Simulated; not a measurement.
# Ligand exchange: C3H10Ge + C2HClF2 → C2H7ClGe + C3H4F2

Species: C3H10Ge `C[CH2][GeH2][CH3]`, singlet; C2HClF2 `F/C=C(\F)Cl`, singlet; C2H7ClGe `C[CH2][GeH2][Cl]`, singlet; C3H4F2 `C/C(F)=C/F`, singlet. The partners trade CH3 for Cl: Ge–CH3 and C–Cl bonds give way to Ge–Cl and C–CH3.

Shapes, held fixed at every level: PBE0-D4/def2-TZVP. Flexible molecules stand in one conformer, not always the lowest. Programs: an electronic-structure code. Electronic energies: no zero-point or thermal term.

```csv
level,kind,ΔE (kJ/mol),less CCSD(T)/def2-TZVPP
HF/def2-TZVPP,Hartree–Fock,-173.3,-29.8
r2SCAN-D4/def2-TZVPP,meta-GGA,-144.5,-1.0
B3LYP-D4/def2-TZVPP,global hybrid,-147.4,-3.9
wB97X-V/def2-TZVPP,range-separated hybrid,-147.6,-4.1
B2PLYP/def2-TZVPP,double hybrid,-148.0,-4.5
MP2/def2-TZVPP,perturbation theory,-144.2,-0.7
CCSD/def2-TZVPP,coupled cluster or CI,-147.8,-4.3
CCSD(T)/def2-TZVPP,coupled cluster or CI,-143.5,0.0
```

The highest level, CCSD(T)/def2-TZVPP, gives ΔE = -143.5 kJ/mol; the levels span -173.3 to -143.5. The column of differences is taken from that level and isn't an error. No measured value is set beside it here. Relativity is left out for Ge. Outer-core shells of Ge are correlated, in sets that cover them unevenly.

Time and hardware: 23 timed runs behind this (inputs of 6 to 14 atoms) took 1.3 s to 2.5 min of wall time each (median 4.7 s), on 2 to 4 threads (processor not recorded). Of these: r2SCAN-D4/def2-TZVPP single point (4 runs), 1.5 to 4.8 s each; PBE0-D4/def2-TZVP vibrational analysis (3 runs), 32 s to 2.5 min each. This isn't a like-for-like benchmark. The program was a development build.
